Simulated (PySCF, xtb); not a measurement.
1,2-dichlorocyclobutene (C4H4Cl2), SMILES C1(CCC=1Cl)Cl.

Harmonic wavenumbers (cm⁻¹) from GFN2-xTB (xtb 6.7.1) at its own minimum, in rising order: 145, 186, 257, 337, 425, 505, 516, 807, 941, 986, 992, 1036, 1094, 1111, 1165, 1190, 1227, 1438, 1453, 1664, 3003, 3018, 3018, 3019.

Task: What does B3LYP-D3(BJ)/def2-SVP run with PySCF 2.14.0 give at its own minimum? (An estimate is asked for; the answer gives what the named calculation found.)

Result: 150, 194, 235, 351, 510, 526, 546, 827, 899, 951, 1035, 1078, 1112, 1147, 1150, 1196, 1267, 1445, 1465, 1701, 3052, 3056, 3110, 3118. Paired by order, the mean absolute difference is 34 cm⁻¹ and the zero-point energies are 42.2 and 43.1 kcal/mol.
